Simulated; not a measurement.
As3+, 30 electrons, occupied as [Ar] 3d10 4s2.

Method: Dirac Kohn-Sham, PBE, spin-unpolarised, spherical densities, point nucleus; computed with a radial shooting solver on a logarithmic mesh with Libxc functionals.

Energy parts (hartree):
total: -2258.91475
kinetic: 2309.99215
electron-nucleus: -5415.07289
Hartree: 928.97390
exchange-correlation: -82.80791

Orbitals (lengths in bohr, moments of r in powers of bohr; <r^-3> diverges for s and p1/2; r(90%) holds 90 % of the orbital's charge):
\begin{tabular}{lrrrrrr}
orbital & occ. & eigenvalue (hartree) & <r^-3> & r(90%) & <r> & small-component weight \\ \hline
1s1/2 & 2 & -431.8408 & - & 0.0813 & 0.04549 & 1.43e-02 \\
2s1/2 & 2 & -55.88660 & - & 0.314 & 0.2025 & 2.78e-03 \\
2p1/2 & 2 & -50.06761 & - & 0.286 & 0.1746 & 2.77e-03 \\
2p3/2 & 4 & -48.72362 & 1064 & 0.291 & 0.1783 & 2.72e-03 \\
3s1/2 & 2 & -8.25582 & - & 0.893 & 0.5979 & 6.49e-04 \\
3p1/2 & 2 & -6.29994 & - & 0.935 & 0.6095 & 5.98e-04 \\
3p3/2 & 4 & -6.11516 & 147.6 & 0.951 & 0.6200 & 5.82e-04 \\
3d3/2 & 4 & -2.76877 & 17.41 & 1.12 & 0.6695 & 4.59e-04 \\
3d5/2 & 6 & -2.74178 & 16.89 & 1.13 & 0.6740 & 4.54e-04 \\
4s1/2 & 2 & -1.63260 & - & 2.55 & 1.743 & 1.03e-04 \\
\end{tabular}

The highest occupied level is 4s1/2 at -44.425 eV. Summed over all electrons, <r^2> = 16.39 bohr^2, which gives a Langevin (diamagnetic) susceptibility term of -13 x 10^-6 cm^3/mol. For comparison, the ionisation energy in NIST's Atomic Spectra Database is 50.2 eV (measured). In exact Kohn-Sham theory the highest level is minus the ionisation energy, but local and semilocal functionals leave it too shallow, through self-interaction and a potential that decays too fast; potentials with the right tail come closer. The density falls to 0.001 e/bohr^3 at r = 3.15 bohr.

Run time: the calculation behind this needed 0.09 s (wall time) on one thread of Arm Neoverse V2. The host was shared, so the time is rough.
